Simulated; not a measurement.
Mo III, 40 electrons, occupied as [Ar] 3d10 4s2 4p4 4d4 4f2 (not the ground configuration). Calculated with a radial shooting solver on a logarithmic mesh with Libxc functionals: scalar-relativistic Kohn-Sham, LDA (Slater exchange, Perdew-Wang correlation), spin-polarised, spherical densities, point nucleus; open shells are filled with parallel spins first (spin-orbit coupling, left out, can overturn this in heavy ions).

Unscreened Slater integrals over Kohn-Sham orbitals (hartree). They are taken over the spin-up orbitals. Empty in this configuration: 5s.

integral      value
F0(4f,4f)   0.23550
F2(4f,4f)   0.11403
F4(4f,4f)  0.072187
F6(4f,4f)  0.052157
F0(4f,4d)   0.30916
F2(4f,4d)  0.097035
F4(4f,4d)  0.052058
G1(4f,4d)  0.091678
G3(4f,4d)  0.053657
G5(4f,4d)  0.036959
F0(4f,4p)   0.31645
F2(4f,4p)  0.078082
G2(4f,4p)  0.043686
G4(4f,4p)  0.028691
F0(4f,4s)   0.31832
G3(4f,4s)  0.028537
F0(4f,5s)   0.27623
G3(4f,5s)  0.089006
F0(4d,4d)   0.60163
F2(4d,4d)   0.30654
F4(4d,4d)   0.20246
F0(4d,4p)   0.66692
F2(4d,4p)   0.33303
G1(4d,4p)   0.41726
G3(4d,4p)   0.25652
F0(4d,4s)   0.68814
G2(4d,4s)   0.30487
F0(4d,5s)   0.41109
G2(4d,5s)  0.075233
F0(4p,4p)   0.76099
F2(4p,4p)   0.40152
F0(4p,4s)   0.79389
G1(4p,4s)   0.53982
F0(4p,5s)   0.42772
G1(4p,5s)  0.035734
F0(4s,4s)   0.83223
F0(4s,5s)   0.43292
G0(4s,5s)  0.023887
F0(5s,5s)   0.34607

Derived for the open shells (J is the average intra-shell exchange parameter used in DFT+U). 4p: J = F2/5 = 0.08030 hartree. 4d: Racah B = F2/49 - 5 F4/441 = 0.003960 hartree, C = 35 F4/441 = 0.01607 hartree, C/B = 4.06, F4/F2 = 0.660, J = (F2 + F4)/14 = 0.03636 hartree. 4f: F4/F2 = 0.633, F6/F2 = 0.457, J = (286 F2 + 195 F4 + 250 F6)/6435 = 0.009282 hartree.

Timing: the run behind this took 0.22 s of wall time on one thread (processor not recorded).
